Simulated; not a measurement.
Ionisation ladder of thorium, from Th LXVII to Th LXXXVIII. Each ion is in the ground configuration listed by NIST, and IE = E(next ion) - E(this ion). All-electron calculation, non-relativistic Kohn-Sham, LDA (Slater exchange, Perdew-Wang correlation), spin-unpolarised, spherical densities, point nucleus; relativity is left out, which matters for an element this heavy. Program: a radial shooting solver on a logarithmic mesh with Libxc functionals.

species,configuration,E (hartree),"IE, Delta-SCF (eV)",-e(HOMO) (eV),HOMO,"IE, NIST (eV)",kind,error (eV)
Th LXVII,[Ar] 3d6,-20013.3696,7668.2,7583.4,3d,7650,theory,+18.2
Th LXVIII,[Ar] 3d5,-19731.5682,7838.8,7753.3,3d,7810,theory,+28.8
Th LXIX,[Ar] 3d4,-19443.4988,8010.6,7924.5,3d,8180,theory,-169.4
Th LXX,[Ar] 3d3,-19149.1143,8183.7,8097.0,3d,8350,theory,-166.3
Th LXXI,[Ar] 3d2,-18848.3687,8358.0,8270.7,3d,8550,theory,-192.0
Th LXXII,[Ar] 3d1,-18541.2179,8533.4,8445.5,3d,8720,theory,-186.6
Th LXXIII,[Ar],-18227.6200,8999.1,8923.7,3p,9220,theory,-220.9
Th LXXIV,[Ne] 3s2 3p5,-17896.9084,9150.3,9074.6,3p,9370,theory,-219.7
Th LXXV,[Ne] 3s2 3p4,-17560.6413,9301.8,9226.0,3p,9540,theory,-238.2
Th LXXVI,[Ne] 3s2 3p3,-17218.8058,9453.5,9377.7,3p,9690,theory,-236.5
Th LXXVII,[Ne] 3s2 3p2,-16871.3944,9605.2,9529.4,3p,10790,theory,-1184.8
Th LXXVIII,[Ne] 3s2 3p1,-16518.4082,9756.5,9681.0,3p,10970,theory,-1213.5
Th LXXIX,[Ne] 3s2,-16159.8637,10062.5,9993.2,3s,11340,theory,-1277.5
Th LXXX,[Ne] 3s1,-15790.0753,10195.8,10131.0,3s,11510,theory,-1314.2
Th LXXXI,[Ne],-15415.3863,23660,23459,2p,24060,theory,-400.3
Th LXXXII,[He] 2s2 2p5,-14545.9089,24063,23861,2p,24480,theory,-417.3
Th LXXXIII,[He] 2s2 2p4,-13661.6210,24467,24265,2p,24940,theory,-473.2
Th LXXXIV,[He] 2s2 2p3,-12762.4823,24871,24669,2p,25360,theory,-488.6
Th LXXXV,[He] 2s2 2p2,-11848.4740,25276,25074,2p,29410,theory,-4134.4
Th LXXXVI,[He] 2s2 2p1,-10919.6119,25678,25477,2p,29970,theory,-4292.4
Th LXXXVII,[He] 2s2,-9975.9773,26238,26074,2s,30680,theory,-4442.5
Th LXXXVIII,[He] 2s1,-9011.7658,26546,26398,2s,31123,theory,-4577.1

Reference values: NIST Atomic Spectra Database (exp. = measured, semi-emp. = semi-empirical, theory = theoretical value adopted there). Errors are taken from the NIST values before rounding. The ionisation energy per charge of the ion left behind rises most, in proportion, at Th LXXXI ([Ne]), from 127.45 to 292.09 eV. Relativity is left out here, which matters for elements this heavy. Spin polarisation and multiplet splitting are left out, so open shells lie too high by an amount that depends on their filling.

Beside tabulated values, note that spin-unpolarised runs miss the spin-polarisation part of the exchange energy of open shells.

Timing: 23 timed runs behind this took 0.02 to 0.06 s of wall time each (median 0.05 s), on one thread (processor not recorded).
